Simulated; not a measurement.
Name a neutral molecule of C, Cu, N, S, Si and H with size of the dipole moment (PBE/def2-TZVPP) between 7.65 and 7.95 D and HOMO–LUMO gap (ωB97M-V/def2-TZVPP) between 9.25 and 9.55 eV (PBE0-D4/def2-TZVP geometry).

`C[S+](C)[Cu-][N]([SiH3])[SiH3]` (7.90 D, 9.40 eV). Other molecules can fit too; these were computed, each in one conformer that needn't be the lowest.

Wall time of a run on this molecule: PBE0-D4/def2-TZVP relaxation, 2.7 min. It ran on one NVIDIA H100 GPU, with 2 threads (processor not recorded). Shared GPU; development build.
